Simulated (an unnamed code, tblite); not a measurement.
Cost and result up the ladder for V(S2CMe)3 (C₆H₉S₆V) (22 atoms). Total charge 0; triplet. Geometry: PBE-D4/def2-SVP.

```xyz
22

V    -0.019    0.019    0.000
S     0.190   -1.822    1.565
C    -0.305   -0.667    2.721
C    -0.395   -1.014    4.178
S    -0.643    0.913    2.168
H    -1.153   -0.388    4.688
H    -0.630   -2.087    4.316
H     0.586   -0.819    4.665
S     0.264   -1.279   -2.027
C    -1.437   -1.419   -1.967
C    -2.186   -2.241   -2.975
S    -2.251   -0.635   -0.687
H    -3.212   -1.850   -3.120
H    -1.647   -2.269   -3.942
H    -2.272   -3.287   -2.607
S     2.263    0.820    0.170
C     1.684    2.138   -0.749
C     2.603    3.232   -1.204
S     0.031    2.138   -1.177
H     2.058    4.191   -1.305
H     3.456    3.350   -0.507
H     3.017    2.975   -2.204
```

The unnamed code on 8 threads of Arm Neoverse N1 on a shared host; xTB runs through tblite. Times are rough, summed over both states, and most runs start from the orbitals of an earlier one. No level here is sound enough to serve as a yardstick. The other state is a singlet at its own geometry, which has other bonds, so the gap mixes isomer and spin.

The 6-31G sets use Cartesian d functions. The xTB rows come from tblite. B3LYP takes the VWN-RPA correlation.

Run but left out: HF/6-31G (singlet: restricted singlet, unstable in another Hartree–Fock run and untested here); HF/def2-SVP, MP2/def2-SVP (singlet: restricted singlet, unstable towards broken spin symmetry).

xTB has no spin-polarisation term.

| level | functions | wall time |
| --- | --- | --- |
| GFN2-xTB | 96 | – |
| GFN1-xTB | 105 | – |
| B3LYP-D4/6-31G | 179 | 34 s |
| PBE-D4/def2-TZVP (with forces) | 507 | 57 s |
| r2SCAN-D4/def2-TZVP | 507 | 2.2 min |
| ωB97M-V/def2-TZVP | 507 | 8.2 min |

Estimate what each level gives for the singlet − triplet (eV).


| level | singlet − triplet (eV) | remarks |
| --- | --- | --- |
| GFN2-xTB | -0.26 | – |
| GFN1-xTB | 0.53 | – |
| B3LYP-D4/6-31G | 1.04 | restricted SCF unstable in HF (singlet) |
| PBE-D4/def2-TZVP (with forces) | 0.00 | restricted SCF unstable in HF (singlet) |
| r2SCAN-D4/def2-TZVP | 0.46 | restricted SCF unstable in HF (singlet) |
| ωB97M-V/def2-TZVP | 1.15 | restricted SCF unstable in HF (singlet) |
